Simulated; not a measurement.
Reaction (isomerisation): `C[SiH](F)CN` → `C[SiH2]NCF`

Calculated with an electronic-structure code (gas phase, PBE0-D4/def2-TZVP geometries, no zero-point term in ΔE). CBS: MP2 limit from def2 TZ/QZ plus the TZ coupled-cluster correction, frozen cores. Functionals use def2-TZVPP. One conformer a species, not always the lowest.

```json
{"species": "`C[SiH](F)CN`", "B2PLYP energy (Eh)": "-525.00635"}
{"species": "`C[SiH2]NCF`", "B2PLYP energy (Eh)": "-524.95879"}
```

Problem. Work out ΔE.

Solution. ΔE = (-524.95879) − (-525.00635) = 0.04756 Eh = +1.29 eV. CCSD(T)/CBS gives +1.36 eV.

Largest T1 diagnostic among the species: 0.011.

From PBE to PBE0 (25 % exact exchange), in def2-TZVPP and without D4, ΔE moves by +0.04 eV. In def2-TZVPP, CCSD(T) changes the Hartree–Fock value by +0.05 eV (the triples alone add −0.01 eV) and MP2 changes it by +0.11 eV.

Wall-clock times of runs on species here (13 atoms): PBE0-D4/def2-TZVPP single point (2 runs), 3.6 to 3.9 s each; CCSD(T)/def2-TZVPP single point (2 runs), 4.9 to 5.3 min each. They ran on 4 threads of Arm Neoverse V1. The hosts were shared, and the program was a development build.
